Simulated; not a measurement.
`FC#[C][GeH3]` + `BCBF` → `FB[CH2][GeH3]` + `BC#CF`  (redistribution)

Gas-phase electronic energies from the program, PBE0-D4/def2-TZVP geometries. CBS: MP2 limit from def2 TZ/QZ plus the TZ coupled-cluster correction, frozen cores. DFT in def2-TZVPP. For Ge outer-core shells are correlated without core-valence functions, which leaves a few kJ/mol of doubt a bond. Scalar relativity is left out up to krypton. One conformer a species, not always the lowest.

`FC#[C][GeH3]`:

```xyz
7

F     1.493   -1.207    2.609
C     0.908   -0.734    1.587
C     0.354   -0.286    0.619
Ge   -0.519    0.419   -0.906
H    -1.995    0.651   -0.565
H     0.152    1.745   -1.287
H    -0.392   -0.588   -2.056
```

`BCBF`:

Z-matrix (Å, degrees):
```
C
B 1 1.558
B 1 1.549 2 109.3
H 1 1.091 2 112.0 3 128.2
H 1 1.102 2 102.7 3 -112.0
F 2 1.325 1 119.9 3 -111.3
H 2 1.199 1 123.3 3 68.3
H 3 1.198 1 120.0 2 -64.3
H 3 1.196 1 121.3 2 114.2
```

`FB[CH2][GeH3]`:

```xyz
10

F    -1.642    1.127    1.440
B    -0.348    0.913    1.217
C     0.125   -0.453    0.689
Ge    0.204   -0.375   -1.286
H     0.385    1.847    1.403
H    -0.551   -1.274    0.935
H     1.143   -0.695    1.004
H     1.166    0.737   -1.735
H     0.714   -1.728   -1.808
H    -1.195   -0.098   -1.858
```

`BC#CF`:

Cartesian coordinates in Å:
```
B 0.795 -0.571 -0.628
C -0.228 0.164 0.180
C -1.053 0.756 0.833
F -1.917 1.377 1.516
H 1.571 -1.298 -0.087
H 0.832 -0.427 -1.813
```

| species | PBE-D4 energy (Eh) |
| --- | --- |
| `FC#[C][GeH3]` | -2254.32279 |
| `BCBF` | -190.52166 |
| `FB[CH2][GeH3]` | -2243.01510 |
| `BC#CF` | -201.84075 |

(1) Work out ΔE.

Largest T1 diagnostic among the species: 0.014.

## Answers

(1) ΔE = (-2243.01510) + (-201.84075) − (-2254.32279) − (-190.52166) = -0.01140 Eh = -7.2 kcal/mol. CCSD(T)/CBS gives -5.3 kcal/mol.

From r2SCAN to r2SCAN0 (25 % exact exchange), in def2-TZVPP and without D4, ΔE moves by +0.9 kcal/mol. At CCSD(T), def2-SVP lies +1.4 kcal/mol from the extrapolated value and def2-TZVPP +0.7 kcal/mol.

Wall times of runs on species here (6 to 10 atoms): PBE-D4/def2-TZVPP single point (4 runs), 1.4 to 3.3 s each; PBE0-D4/def2-TZVPP single point (4 runs), 1.4 to 3.7 s each; CCSD(T)/def2-SVP single point (4 runs), 1.1 to 7.5 s each; PBE0-D4/def2-TZVP relaxation (4 runs), 9 to 51 s each; CCSD(T)/def2-TZVPP single point (4 runs), 17 s to 1.8 min each; PBE0-D4/def2-TZVP vibrational analysis (4 runs), 44 s to 2.4 min each. They ran on 2 to 4 threads of various AMD EPYC, Arm Neoverse and Intel Xeon processors. The hosts were shared, so the times are rough. The program was a development build.
